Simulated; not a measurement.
Reactions of `BCCBC`.

Calculated with an electronic-structure code (gas phase, PBE0-D4/def2-TZVP geometries, no zero-point term in ΔE). CCSD(T)/CBS adds triple-zeta CCSD(T) − MP2 to the extrapolated MP2 energy (def2 sets, frozen cores). This one scheme is used for every species. Functionals use def2-TZVPP. Elements past krypton have def2 core potentials. For Se, Te, Ti outer-core shells are correlated without core-valence functions, which leaves a few kJ/mol of doubt a bond. Scalar relativity is left out up to krypton. One conformer a species, not always the lowest.

| reaction | ωB97X-V (kcal/mol) | ωB97M-V (kcal/mol) | PBE-D4 (kcal/mol) | CCSD/CBS(def2) (kcal/mol) | CCSD(T)/CBS(def2) (kcal/mol) |
| --- | --- | --- | --- | --- | --- |
| `BCCBC` + `CC(O)[SiH3]` → `BOC(C)[SiH3]` + `CBCC` | -37.0 | -37.1 | -36.6 | -36.6 | -36.8 |
| `BCCBC` + `N[SiH2][TeH]` → `B[Te][SiH2]N` + `CBCC` | -16.7 | -16.6 | -19.3 | -17.6 | -18.6 |
| `BCCBC` + `[OH][Ti]([F])([Cl])[SeH]` → `C[Se][Ti]([OH])([F])[Cl]` + `BCCB` | 10.6 | 9.4 | 5.8 | 11.2 | 8.5 |
| `BCCBC` + BH₃ → `BCCB` + `BC` | -3.3 | -5.0 | -8.6 | -2.1 | -4.0 |
| `BCCBC` + `CC(O)F` → `COC(C)F` + `BCCB` | 18.1 | 17.7 | 15.2 | 20.4 | 18.5 |

Largest T1 diagnostic: 0.023, for `[OH][Ti]([F])([Cl])[SeH]`.

Wall-clock times of runs on species here: PBE0-D4/def2-TZVP vibrational analysis (10 runs), 3.5 s to 3.9 min each. They ran on 2 to 4 threads of various Arm Neoverse and Intel Xeon processors (where recorded). Some shared hosts; development build.
